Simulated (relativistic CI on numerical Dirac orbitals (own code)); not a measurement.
## What each ingredient does to the levels of Lv¹⁰¹⁺

Base calculation: Dirac-Coulomb-Breit CI, separate exchange-only KLI orbitals for each configuration, model QED, unscaled Slater integrals.

Configurations in the expansion (outside the closed core [Ne]): 3s2.3p3, 3s2.3p2.3d, 3s.3p4, 3s2.3p.3d2, 3p5, 3s.3p3.3d, 3p3.3d2, 3s.3p2.3d2, 3p4.3d, 3s2.3p.3d.4s, 3s2.3p2.4s, 3s2.3p.3d.4p, 3s2.3p2.4p, 3s.3p2.3d.4s, 3s2.3p2.4d, 3s2.3p2.4f. Levels of other configurations are missing.

Variants: (1) P86 correlation estimate; (2) one mean potential for all configurations. Shifts of the energy above 3s2.3p3 2P°_3/2, in eV, for the lowest level and the first level of each name with at least 55 % of one term (blank where a level changes its place among those of its configuration and J or its character, or is not in the variant):

| Level | Base | Δ(1) | Δ(2) |
| --- | --- | --- | --- |
| 3s2.3p3 2P°_3/2 | 0.00 | 0.00 | 0.00 |
| 3s2.3p3 4S°_3/2 | 3646.72 | 0.00 | -0.02 |
| 3s2.3p3 2D°_5/2 | 3662.58 | 0.00 | -0.02 |
| 3s2.3p3 2P°_1/2 | 3692.74 | 0.00 | -0.03 |
| 3s.3p4 4P_5/2 | 3989.70 | +0.08 | +0.01 |
| 3s2.3p2.3d 4D_1/2 | 4056.62 | +0.20 | -1.22 |
| 3s2.3p2.3d 2G_7/2 | 4064.70 | +0.22 | -1.40 |
| 3s2.3p2.3d 2G_9/2 | 4704.83 | +0.22 | -1.40 |
| 3s2.3p2.3d 2F_7/2 | 4750.50 | +0.22 | -1.41 |
| 3s2.3p.3d2 2H°_9/2 | 5144.89 | +0.39 | -2.69 |

At this charge energies of transitions that change n are usually good to better than 1 %, and those within a shell (Δn = 0) to a few per cent.

Ionisation energy from the two ground configurations alone: base 17478.7 eV.

LS names give the leading component of a level, which can be under half, so a name can repeat, a term be missing and a line seem to break the LS rules.

Run times: 3 timed runs behind this needed 0.81 to 1.1 s of wall time each, on one thread (processor not recorded).
